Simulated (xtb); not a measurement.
xtb input (GFN1-xTB):

```bash
xtb mol.xyz --gfn 1 --sp --chrg 0 --uhf 1
```
mol.xyz:
```
10

N     -2.25369851    -0.84057351    -0.01252189
C     -0.98575584    -0.46348570     0.00523548
C      0.20547650    -1.29058597     0.15398936
C      1.35226486    -0.58332185     0.12911007
S      1.06977268     1.12381253    -0.07508619
C     -0.61398012     0.89543393    -0.12911651
H     -2.31519768    -1.85379741     0.09784470
H      0.15984992    -2.36419933     0.27185717
H      2.36333125    -0.94669039     0.21750811
H     -1.29648918     1.71945877    -0.25348807
```

Output:

```
           -------------------------------------------------
          |                Calculation Setup                |
           -------------------------------------------------

           -------------------------------------------------
          |                 G F N 1 - x T B                 |
           -------------------------------------------------

        Reference                      10.1021/acs.jctc.7b00118
      * Hamiltonian:
        H0-scaling (s, p, d)           1.850000    2.250000    2.000000
        zeta-weighting                 0.000000
      * Dispersion:
        s8                             2.400000
        a1                             0.630000
        a2                             5.000000
        s9                             0.000000
      * Repulsion:
        kExp                           1.500000
        rExp                           1.000000
      * Coulomb:
        alpha                          2.000000
        third order                    atomic
        anisotropic                    false
      * Halogen bond correction:
        rad-scale                      1.300000
        damping                        0.440000

          ...................................................
          :                      SETUP                      :
          :.................................................:
          :  # basis functions                  38          :
          :  # atomic orbitals                  37          :
          :  # shells                           21          :
          :  # electrons                        31          :
          :  # halogen bonds                     0          :
          :  max. iterations                   250          :
          :  Hamiltonian                  GFN1-xTB          :
          :  restarted?                      false          :
          :  GBSA solvation                  false          :
          :  PC potential                    false          :
          :  electronic temp.          300.0000000     K    :
          :  accuracy                    1.0000000          :
          :  -> integral cutoff          0.2500000E+02      :
          :  -> integral neglect         0.1000000E-07      :
          :  -> SCF convergence          0.1000000E-05 Eh   :
          :  -> wf. convergence          0.2000000E-04 e    :
          :  Broyden damping             0.4000000          :
          :  net charge                          0          :
          :  unpaired electrons                  1          :
          ...................................................

 iter      E             dE          RMSdq      gap      omega  full diag
   1    -17.6221367 -0.176221E+02  0.879E+00    2.75       0.0  T
   2    -17.6346610 -0.125242E-01  0.526E+00    2.43       1.0  T
   3    -17.6214879  0.131731E-01  0.122E+00    2.87       1.0  T
   4    -17.6369798 -0.154919E-01  0.203E-01    2.56       1.0  T
   5    -17.6374155 -0.435733E-03  0.109E-01    2.58       1.0  T
   6    -17.6375340 -0.118453E-03  0.165E-02    2.57       1.9  T
   7    -17.6375361 -0.215456E-05  0.201E-03    2.57      15.7  T
   8    -17.6375362 -0.334128E-07  0.646E-04    2.57      48.9  T
   9    -17.6375362 -0.892502E-09  0.218E-04    2.57     145.4  T
  10    -17.6375362 -0.782876E-10  0.111E-04    2.57     283.8  T
  11    -17.6375362 -0.280700E-10  0.155E-05    2.57    2035.2  T

   *** convergence criteria satisfied after 11 iterations ***

         #    Occupation            Energy/Eh            Energy/eV
      -------------------------------------------------------------
         1        2.0000           -0.9126724             -24.8351
       ...           ...                  ...                  ...
        10        2.0000           -0.5206767             -14.1683
        11        2.0000           -0.5060682             -13.7708
        12        2.0000           -0.4929685             -13.4144
        13        2.0000           -0.4636875             -12.6176
        14        2.0000           -0.4371515             -11.8955
        15        2.0000           -0.4235474             -11.5253
        16        1.0000           -0.3638373              -9.9005 (HOMO)
        17                         -0.2694291              -7.3315 (LUMO)
        18                         -0.2112259              -5.7477
        19                         -0.1861812              -5.0662
        20                         -0.1485256              -4.0416
        21                         -0.1075606              -2.9269
       ...                                ...                  ...
        37                          0.6789072              18.4740
      -------------------------------------------------------------
                  HL-Gap            0.0944082 Eh            2.5690 eV
             Fermi-level           -0.3551628 Eh           -9.6645 eV

 SCC (total)                   0 d,  0 h,  0 min,  0.008 sec
 SCC setup                      ...        0 min,  0.000 sec (  0.700%)
 Dispersion                     ...        0 min,  0.000 sec (  0.331%)
 classical contributions        ...        0 min,  0.000 sec (  0.115%)
 integral evaluation            ...        0 min,  0.002 sec ( 23.392%)
 iterations                     ...        0 min,  0.002 sec ( 23.428%)
 molecular gradient             ...        0 min,  0.004 sec ( 50.030%)
 printout                       ...        0 min,  0.000 sec (  1.925%)

         :::::::::::::::::::::::::::::::::::::::::::::::::::::
         ::                     SUMMARY                     ::
         :::::::::::::::::::::::::::::::::::::::::::::::::::::
         :: total energy             -17.425406564302 Eh    ::
         :: gradient norm              0.020951197779 Eh/a0 ::
         :: HOMO-LUMO gap              2.568977716515 eV    ::
         ::.................................................::
         :: SCC energy               -17.637536163826 Eh    ::
         :: -> electrostatic           0.020348227930 Eh    ::
         :: repulsion energy           0.216410091921 Eh    ::
         :: dispersion energy         -0.004280492398 Eh    ::
         :: halogen bond corr.         0.000000000000 Eh    ::
         :: add. restraining           0.000000000000 Eh    ::
         :: total charge               0.000000000000 e     ::
         :::::::::::::::::::::::::::::::::::::::::::::::::::::

           -------------------------------------------------
          |                Property Printout                |
           -------------------------------------------------

    * Orbital Energies and Occupations

         #    Occupation            Energy/Eh            Energy/eV
      -------------------------------------------------------------
         1        2.0000           -0.9126724             -24.8351
       ...           ...                  ...                  ...
         4        2.0000           -0.6469674             -17.6049
         5        2.0000           -0.6138306             -16.7032
         6        2.0000           -0.5974956             -16.2587
         7        2.0000           -0.5688627             -15.4795
         8        2.0000           -0.5319471             -14.4750
         9        2.0000           -0.5283707             -14.3777
        10        2.0000           -0.5206767             -14.1683
        11        2.0000           -0.5060682             -13.7708
        12        2.0000           -0.4929685             -13.4144
        13        2.0000           -0.4636875             -12.6176
        14        2.0000           -0.4371515             -11.8955
        15        2.0000           -0.4235474             -11.5253
        16        1.0000           -0.3638373              -9.9005 (HOMO)
Note: The following floating-point exceptions are signalling: IEEE_DENORMAL
normal termination of xtb
        17                         -0.2694291              -7.3315 (LUMO)
        18                         -0.2112259              -5.7477
        19                         -0.1861812              -5.0662
        20                         -0.1485256              -4.0416
        21                         -0.1075606              -2.9269
        22                         -0.1003277              -2.7301
        23                         -0.0903627              -2.4589
        24                         -0.0678342              -1.8459
        25                         -0.0600060              -1.6328
        26                         -0.0438041              -1.1920
        27                         -0.0365120              -0.9935
       ...                                ...                  ...
        37                          0.6789072              18.4740
      -------------------------------------------------------------
                  HL-Gap            0.0944082 Eh            2.5690 eV
             Fermi-level           -0.3551628 Eh           -9.6645 eV

  Mulliken/CM5 charges         n(s)   n(p)   n(d)
     1N    -0.42986 -0.70118   1.565  3.865  0.000
     2C     0.16238  0.23010   1.044  2.794  0.000
     3C    -0.08460 -0.13208   1.070  3.015  0.000
     4C     0.01778 -0.02142   1.059  2.924  0.000
     5S    -0.00862 -0.04850   1.915  4.062  0.032
     6C     0.00170 -0.02771   1.069  2.929  0.000
     7H     0.19464  0.38078   0.805  0.000  0.000
     8H     0.04511  0.10251   0.955  0.000  0.000
     9H     0.04454  0.10133   0.955  0.000  0.000
    10H     0.05693  0.11618   0.943  0.000  0.000

Wiberg/Mayer (AO) data.
largest (>0.10) Wiberg bond orders for each atom

 ---------------------------------------------------------------------------
     #   Z sym  total        # sym  WBO       # sym  WBO       # sym  WBO
 ---------------------------------------------------------------------------
     1   7 N    2.775 --     2 C    1.488     7 H    0.960     6 C    0.156
     2   6 C    3.974 --     1 N    1.488     6 C    1.306     3 C    1.120
     3   6 C    3.988 --     4 C    1.741     2 C    1.120     8 H    0.968
     4   6 C    3.959 --     3 C    1.741     5 S    1.100     9 H    0.975
     5  16 S    2.592 --     6 C    1.285     4 C    1.100
     6   6 C    3.852 --     2 C    1.306     5 S    1.285    10 H    0.974
                             1 N    0.156
     7   1 H    0.981 --     1 N    0.960
     8   1 H    0.999 --     3 C    0.968
     9   1 H    1.002 --     4 C    0.975
    10   1 H    1.001 --     6 C    0.974
 ---------------------------------------------------------------------------

Topologies differ in total number of bonds
Writing topology from bond orders to xtbtopo.mol

 dipole moment from electron density (au)
     X       Y       Z
   1.1123  -0.3651   0.0934  total (Debye):    2.985

           -------------------------------------------------
          | TOTAL ENERGY              -17.425406564302 Eh   |
          | GRADIENT NORM               0.020951197779 Eh/α |
          | HOMO-LUMO GAP               2.568977716515 eV   |
           -------------------------------------------------

------------------------------------------------------------------------
------------------------------------------------------------------------
 total:
 SCF:
```
